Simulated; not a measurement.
```yaml
crystal:
  periodic: [false, false, false]
  atoms:
    - {symbol: Pd, position_ang: [-1.065145, 0.586355, 0.659512]}
    - {symbol: S, position_ang: [1.137336, -0.069359, 0.448196]}
    - {symbol: S, position_ang: [-0.072191, -0.516996, -1.107717]}
basis:
  gaussian: {orbitals: def2-TZVP, initial_orbitals: start.molden}
hamiltonian: {xc: pbe}
correlation: {method: rpa}
scf: {omitted_lower_state_checks: [starts]}
```

The file start.molden holds the orbitals of an earlier run on this structure, at another level or in another basis.

```sh
$ dft run in.yaml --threads 2 --pin off --events-out ev --progress --plain --max-ram 4352MiB
```

Shortened log:

```
Functional definition: PBE
825 factors; integrals over basis functions are off by at most 5.9e-4 eV
mean field evaluation 1: about -25143.7932 eV, gradient 1.1e1 eV
mean field evaluation 2: about -25143.8907 eV, gradient 1.4e-1 eV
mean field evaluation 4: about -25143.8841 eV, gradient 9.2e-4 eV
mean field evaluation 8: about -25143.8841 eV, gradient 1.5e-6 eV
mean field -25143.88409418 eV, -924.0206973243 hartree, gradient 3.3e-6 eV, S^2 0.000000; 0 other end points of the search recorded, 0 dependent functions left out; unrestricted orbitals would lower it
mean field evaluation 16: about -25091.9600 eV, gradient 1.7e0 eV
10 core orbitals not correlated: weight in the atoms' cores, before any rotation towards them, 1.000 or more for the frozen orbitals, at most 0.000 for the correlated occupied ones
reference -25090.68772654 eV, -922.0657668714 hartree; 15, 15 occupied and 89, 89 virtual orbitals, 825 factors
Error: the energy between an occupied orbital and the lowest state that it is excited into in its spin channel is -0.0662 eV and must be positive: a state without a gap has no random-phase energy
```

Can the result of this run be used?

No. The run stopped with an error. The reference has no gap: an occupied orbital lies above an empty one, and the correlation energy can't be formed.

Cost: a run of the calculation behind this (3 atoms in its input) lasted 4.2 s of wall time on 2 threads of Arm Neoverse V2. The host was shared with other jobs. The program was a development build.
